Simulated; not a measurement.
Reactions of `C#C[SiH2]C=O`.

Gas-phase electronic energies from the program, PBE0-D4/def2-TZVP geometries. CBS: MP2 limit from def2 TZ/QZ plus the TZ coupled-cluster correction, frozen cores. This one scheme is used for every species, atoms too. Functionals use def2-TZVPP. Open shells (•) are unrestricted, without spin–orbit coupling. Spin–orbit coupling would lower the free atoms: a little for C, O, Si. def2 core potentials past Kr. Bonds to Ge, Sn are less sure, by a few kJ/mol each and by 10 to 20 or more in all where they break to atoms, as the def2 sets lack core-valence functions. Scalar relativity is left out up to krypton. One conformer a species, not always the lowest.

```
                                                                       reaction  r2SCAN-D4 (kJ/mol)  MP2/CBS(def2) (kJ/mol)  ωB97X-V (kJ/mol)
                                    `C#C[SiH2]C=O` + H–F → `O=C[SiH2]F` + `C#C`                 -90                     -87               -95
                  `C#C[SiH2]C=O` + `C#CCC(C)=O` → `C#C[SiH2]C#C` + `CC(=O)CC=O`                 -67                     -71               -65
                                    `C#C[SiH2]C=O` + NH₃ → `C#C[SiH2]N` + `C=O`                 -65                     -73               -69
        `C#C[SiH2]C=O` + `C[NH][SnH2][OH]` → `C#C[SiH2]O` + `C[NH][SnH2][CH]=O`                 -59                     -58               -56
                                        `C#C[SiH2]C=O` → 3 C• + 4 H• + O• + Si•                3682                    3772              3675
                            `C#C[SiH2]C=O` + `CCCBO` → `O=C[SiH2]BO` + `C#CCCC`                  55                      64                52
`C#C[SiH2]C=O` + `[NH2][GeH2][SiH2]F` → `O=C[SiH2][SiH2]F` + `C#[C][GeH2][NH2]`                  24                      23                18
                                    `C#C[SiH2]C=O` + NH₃ → `N[SiH2]C=O` + `C#C`                 -11                     -12               -16
             `C#C[SiH2]C=O` + `F[CH2][AlH2]` → `C#C[SiH2][CH](F)[AlH2]` + `C=O`                 -40                     -38               -36
                      `C#C[SiH2]C=O` + `O[SiH2]F` → `O=C[SiH2]F` + `C#C[SiH2]O`                  23                      22                21
```

**Question.** Give the CCSD(T)/CBS values in the same order. (Best estimate.)

**Answer.** Computed: -89, -68, -69, -57, 3672, 58, 20, -13, -35, 22 kJ/mol.

Largest T1 diagnostic: 0.017, for `O=C[SiH2]BO`.

Wall times of runs on species here (2 to 14 atoms): PBE0-D4/def2-TZVPP single point (23 runs), 0.15 to 7 s each; r2SCAN-D4/def2-TZVPP single point (23 runs), 0.5 to 11 s each; wB97X-V/def2-TZVPP single point (23 runs), 0.4 to 15 s each; PBE0-D4/def2-TZVP relaxation (23 runs), 0.76 s to 4.6 min each; CCSD(T)/def2-TZVPP single point (23 runs), 0.25 s to 12 min each; PBE0-D4/def2-TZVP vibrational analysis (16 runs), 1.2 s to 4.6 min each. They ran on 2 to 4 threads of various AMD EPYC, Arm Neoverse and Intel Xeon processors (where recorded). Some hosts were shared, and the program was a development build.
